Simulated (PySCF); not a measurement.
From one molecule to another.

First species: Cu(NCMe)H, C2H4CuN (singlet state).
SMILES: `[H][Cu]<-[N]#CC`

Second species: C7H11PS.
SMILES: `Cc1scpc1C(C)C`

Levels: B3LYP/def2-SVPD for dipole moment, HOMO energy, LUMO energy, HOMO–LUMO gap, static isotropic polarisability and electronic spatial extent ⟨r²⟩ about the centre of nuclear charge; TDDFT B3LYP/def2-SVPD for lowest singlet excitation; TDA B3LYP/def2-SVPD for lowest triplet excitation (Tamm–Dancoff); PBE0-D3(BJ)/def2-SVP for rotational constant A and rotational constant C. Geometries: PBE0-D3(BJ)/def2-SVP. All species are isolated and taken at one optimised geometry, non-relativistic unless stated. Electronic properties by PySCF.

The conformers computed, where there is a choice (atom-mapped SMILES and torsion angles):
- `[CH3:1][c:2]1[s:3][cH:4][p:5][c:6]1[CH:7]([CH3:8])[CH3:9]`: P5–C6–C7–C8 85°

```csv
property,column X,column Y
dipole moment,9.01 D,1.84 D
HOMO energy,-5.47 eV,-6.42 eV
LUMO energy,-0.97 eV,-1.32 eV
HOMO–LUMO gap,4.50 eV,5.10 eV
lowest singlet excitation,3.59 eV,4.77 eV
lowest triplet excitation (Tamm–Dancoff),3.38 eV,3.09 eV
static isotropic polarisability,65.8 au,126.5 au
electronic spatial extent ⟨r²⟩ about the centre of nuclear charge,710 bohr²,1690 bohr²
rotational constant A,156.300 GHz,1.752 GHz
rotational constant C,1.599 GHz,0.719 GHz
```

(1) Which column belongs to which species?

(2) How does each property change from the first species to the second?

Results:

(1) Column X is the first species and column Y the second. The first has 8 atoms and 52 electrons, the second 20 and 84.

(2) dipole moment -7.17 D; HOMO energy -0.95 eV; LUMO energy -0.35 eV; HOMO–LUMO gap +0.60 eV; lowest singlet excitation +1.18 eV; lowest triplet excitation (Tamm–Dancoff) -0.29 eV; static isotropic polarisability +60.7 au; electronic spatial extent ⟨r²⟩ about the centre of nuclear charge +980 bohr²; rotational constant A -154.548 GHz; rotational constant C -0.880 GHz.

On the first: The vertical singlet–triplet gap S1 − T1 is 0.21 eV (TDDFT singlet less Tamm–Dancoff triplet). A dipole of 9.01 D is allowed in C3v, and pure rotational transitions are dipole-allowed.

On the second: The dipole equals about 6.1 × 10⁻³⁰ C·m (1 D = 3.33564 × 10⁻³⁰ C·m).

Wall time of the runs with 8 to 20 atoms in the input: PBE0-D3(BJ)/def2-SVP geometry optimisation (2 runs), 15 s to 2.8 min each; TDDFT B3LYP/def2-SVPD (2 runs), 12 s to 16 min each. They ran on one thread (processor not recorded). This isn't a like-for-like benchmark.
